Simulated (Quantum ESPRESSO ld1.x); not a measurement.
Values are calculated unless marked as measured or tabulated.
Po74+, 10 electrons, occupied as [Ne] (the NIST ground configuration).

Level of theory: Dirac Kohn-Sham, BLYP, spin-unpolarised, spherical densities, point nucleus (ld1.x of Quantum ESPRESSO 7.5).

Energy parts (eV):
total: -400975
kinetic: 492992
electron-nucleus: -915553
Hartree: 26063
exchange-correlation: -4477

Orbitals (lengths in bohr, moments of r in powers of bohr; r(max) is where P^2 peaks):
| orbital | occ. | eigenvalue (eV) | r(max) | <r^2> | <1/r> |
|---|---|---|---|---|---|
| 1s1/2 | 2 | -100387 | 0.0094 | 0.0003344 | 105.5 |
| 2s1/2 | 2 | -23606.8 | 0.055 | 0.004854 | 26.60 |
| 2p1/2 | 2 | -23066.4 | 0.041 | 0.003388 | 26.46 |
| 2p3/2 | 4 | -20521.1 | 0.048 | 0.004485 | 20.87 |

The highest occupied level is 2p3/2 at -20521 eV. The density falls to 0.001 e/bohr^3 at r = 0.28 bohr. Summed over all electrons, <r^2> = 0.03509 bohr^2, which gives a Langevin (diamagnetic) susceptibility term of -0.0278 x 10^-6 cm^3/mol.

Time and hardware: the calculation behind this took 0.91 s on one thread (processor not recorded).
